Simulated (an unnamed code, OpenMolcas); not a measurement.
**How basis sets differ on C2H3AlF2 (SMILES C=[CH][Al]([F])[F])**

C2H3AlF2: 8 atoms, total charge 0, spin state singlet. SMILES: `C=[CH][Al]([F])[F]`. Geometry: relaxed at PBE0-D4/def2-TZVP.

Quantity: the HOMO–LUMO gap, in eV. The values are calculated.

```json
{"level": "HF/ANO-R0 (sfX2C)", "kind": "Hartree–Fock", "program": "OpenMolcas", "value (eV)": "14.12"}
{"level": "HF/ANO-RCC-MB (DKH2)", "kind": "Hartree–Fock", "program": "OpenMolcas", "value (eV)": "13.87"}
{"level": "HF/ANO-S-MB", "kind": "Hartree–Fock", "program": "OpenMolcas", "value (eV)": "13.75"}
{"level": "HF/STO-3G", "kind": "Hartree–Fock", "program": "OpenMolcas", "value (eV)": "16.20"}
{"level": "HF/3-21G", "kind": "Hartree–Fock", "program": "unnamed code", "value (eV)": "13.06", "CPU time": "0.39 s"}
{"level": "HF/def2-SVP", "kind": "Hartree–Fock", "program": "OpenMolcas", "value (eV)": "12.98"}
```

The values span 12.98 to 16.20 eV. A Hartree–Fock LUMO above zero doesn't converge with the basis: it sinks as sets grow more diffuse. Orbital gaps aren't excitation energies. Times are those of the runs behind each value, whatever else they computed, on shared processors of several kinds: orders of magnitude only.

Hardware for the timed runs behind this: one thread of various AMD EPYC, Arm Neoverse and Intel Xeon processors. The hosts were shared with other jobs. The unnamed code was a development build.
